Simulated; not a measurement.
The numbers below are computed, except where a source is named.
Species: Fr+. Configuration: [Rn].

Code: a radial shooting solver on a logarithmic mesh with Libxc functionals. Model: non-relativistic Kohn-Sham, PBE, spin-polarised, spherical densities, point nucleus; relativity is left out, which matters for an element this heavy.

Energy parts (eV):
part                       energy
total                  -611699.65
kinetic                 611567.82
electron-nucleus      -1452500.51
Hartree                 240066.10
exchange-correlation    -10833.07

Orbitals (lengths in bohr, moments of r in powers of bohr; r(90%) holds 90 % of the orbital's charge):
| orbital | occ. | eigenvalue (eV) | <r^2> | r(90%) | <1/r> | <r> |
|---|---|---|---|---|---|---|
| 1s | 2 | -89403.66 | 0.0004039 | 0.0309 | 86.44 | 0.01739 |
| 2s | 2 | -15297.78 | 0.006232 | 0.112 | 20.44 | 0.07294 |
| 2p | 6 | -14767.99 | 0.004583 | 0.0992 | 20.49 | 0.06155 |
| 3s | 2 | -3760.562 | 0.03792 | 0.266 | 8.002 | 0.1825 |
| 3p | 6 | -3504.938 | 0.03471 | 0.258 | 7.963 | 0.1733 |
| 3d | 10 | -3027.625 | 0.02642 | 0.232 | 7.907 | 0.1506 |
| 4s | 2 | -900.3429 | 0.1746 | 0.562 | 3.575 | 0.3940 |
| 4p | 6 | -785.1569 | 0.1766 | 0.569 | 3.495 | 0.3949 |
| 4d | 10 | -571.3664 | 0.1788 | 0.583 | 3.333 | 0.3944 |
| 4f | 14 | -278.0234 | 0.1787 | 0.607 | 3.064 | 0.3897 |
| 5s | 2 | -182.1292 | 0.7873 | 1.19 | 1.600 | 0.8397 |
| 5p | 6 | -140.2283 | 0.8790 | 1.26 | 1.505 | 0.8851 |
| 5d | 10 | -69.0194 | 1.188 | 1.50 | 1.283 | 1.021 |
| 6s | 2 | -27.5357 | 4.392 | 2.83 | 0.6452 | 1.981 |
| 6p | 6 | -17.3331 | 5.929 | 3.33 | 0.5536 | 2.292 |

The highest occupied level is 6p at -17.333 eV. The density falls to 0.001 e/bohr^3 at r = 4.28 bohr. The electron density at the nucleus is 4.743e+05 e/bohr^3. For comparison, the ionisation energy in NIST's Atomic Spectra Database is 22 eV (semi-empirical). In exact Kohn-Sham theory the highest level is minus the ionisation energy, but local and semilocal functionals leave it too shallow, through self-interaction and a potential that decays too fast; potentials with the right tail come closer. Summed over all electrons, <r^2> = 69.38 bohr^2, which gives a Langevin (diamagnetic) susceptibility term of -54.9 x 10^-6 cm^3/mol. Virial ratio -V/T = 2.00022.

Run time: the run behind this took 0.27 s on one thread (processor not recorded).
